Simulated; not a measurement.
Geometry optimisation, DFT PBE, scalar-relativistic, plane waves, PAW.

The input (input.yaml):

```yaml
crystal:
  lattice:
    - [7.67918, 0.0, 0.0]
    - [3.83959, 6.650365, 0.0]
    - [0.0, 0.0, 20.578765]
  atoms:
    - { symbol: H, position: [0.1666667, 0.1666667, 0.0485938] }
    - { symbol: H, position: [0.6666667, 0.1666667, 0.0485938] }
    - { symbol: H, position: [0.1666667, 0.6666667, 0.0485938] }
    - { symbol: H, position: [0.6666667, 0.6666667, 0.0485938] }
    - { symbol: Si, position: [0.1666667, 0.1666667, 0.1214845] }
    - { symbol: Si, position: [0.6666667, 0.1666667, 0.1214845] }
    - { symbol: Si, position: [0.1666667, 0.6666667, 0.1214845] }
    - { symbol: Si, position: [0.6666667, 0.6666667, 0.1214845] }
    - { symbol: Si, position: [-0.1666667, 0.3333333, 0.15957] }
    - { symbol: Si, position: [0.3333333, 0.3333333, 0.15957] }
    - { symbol: Si, position: [-0.1666667, 0.8333333, 0.15957] }
    - { symbol: Si, position: [0.3333333, 0.8333333, 0.15957] }
    - { symbol: Si, position: [-0.1666667, 0.3333333, 0.2738265] }
    - { symbol: Si, position: [0.3333333, 0.3333333, 0.2738265] }
    - { symbol: Si, position: [-0.1666667, 0.8333333, 0.2738265] }
    - { symbol: Si, position: [0.3333333, 0.8333333, 0.2738265] }
    - { symbol: Si, position: [0.0, 0.0, 0.3119121] }
    - { symbol: Si, position: [0.5, 0.0, 0.3119121] }
    - { symbol: Si, position: [0.0, 0.5, 0.3119121] }
    - { symbol: Si, position: [0.5, 0.5, 0.3119121] }
    - { symbol: Cl, position: [0.5, 0.0, 0.4168746] }
    - { symbol: Cl, position: [0.0, 0.5, 0.4168746] }
    - { symbol: Cl, position: [0.5, 0.5, 0.4168746] }
    - { symbol: Cl, position: [0.2405846, 0.2594302, 0.4644965] }
basis:
  ecutwfc: 420.0
kpoints:
  mp_grid: { grid: [2, 2, 1] }
hamiltonian:
  xc: pbe
  pseudopotentials: { kind: paw, paw: { folder: soft_1 } }
scf:
  occupations: { method: fermi_dirac, width: 0.05 }
  lower_state_search: "off"
relax:
  f_tol: 0.03
  max_steps: 60
  adjacent_minimum: "off"
  constraints: [{ sites: [0, 1, 2, 3, 4, 5, 6, 7] }]
```

Launched with:

```bash
$ dft run input.yaml --threads 2 --pin off --max-ram 5120MiB --backend cpu --events-out ev --progress --plain --runs-dir out
```

Task: Where does it end, and by what steps?

Result: It converged. Limits of this set-up: coarse k mesh, thin slab, slab without dipole correction. After 21 steps the energy has fallen by 6.595 eV; Cl24 moved furthest, 3.50 Å. Parted: Cl21–Cl24, Cl22–Cl24. Joined: Si17–Cl24.

```
step  energy less start (eV)  largest force component (eV/Å)  accepted
   0                  0.0000                           3.878       yes
   1                 -1.3997                           2.084       yes
   2                 -2.0776                           0.912       yes
   3                 -2.2505                           0.554       yes
   4                 -2.3152                           0.219       yes
   5                 -2.3682                           0.173       yes
   6                 -2.4312                           0.264       yes
   7                 -2.5286                           0.466       yes
   8                 -2.6914                           0.756       yes
   9                 -2.9463                           1.086       yes
  10                 -3.3042                           1.381       yes
  11                 -3.7657                           1.540       yes
  12                 -4.3035                           1.739       yes
  13                 -4.8845                           1.953       yes
  14                 -5.4668                           1.845       yes
  15                 -5.9595                           0.991       yes
  16                 -6.1806                           0.741       yes
  17                 -6.3606                           0.450       yes
  18                 -6.4726                           0.320       yes
  19                 -6.5492                           0.196       yes
  20                 -6.5881                           0.069       yes
  21                 -6.5951                           0.021       yes
```

```xyz
24
Lattice="7.6792 0.0000 0.0000 3.8396 6.6504 0.0000 0.0000 0.0000 20.5788" Properties=species:S:1:pos:R:3
H 1.920 1.108 1.000
H 5.759 1.108 1.000
H 3.840 4.434 1.000
H 7.679 4.434 1.000
Si 1.920 1.108 2.500
Si 5.759 1.108 2.500
Si 3.840 4.434 2.500
Si 7.679 4.434 2.500
Si 0.000 2.216 3.266
Si 3.839 2.216 3.266
Si 1.920 5.542 3.265
Si 5.759 5.542 3.266
Si -0.006 2.214 5.628
Si 3.833 2.213 5.628
Si 1.912 5.538 5.625
Si 5.754 5.538 5.627
Si -0.007 -0.004 6.399
Si 3.833 -0.004 6.403
Si 1.913 3.322 6.403
Si 5.752 3.321 6.403
Cl 3.830 -0.010 8.480
Cl 1.907 3.321 8.480
Cl 5.745 3.317 8.480
Cl -0.005 -0.003 8.475
```

Whether the end is a true minimum wasn't checked by a vibrational analysis.

Run time: 6.3 min on 2 threads of AMD EPYC (Zen 3), on a shared host, peak memory 1.3 GiB.
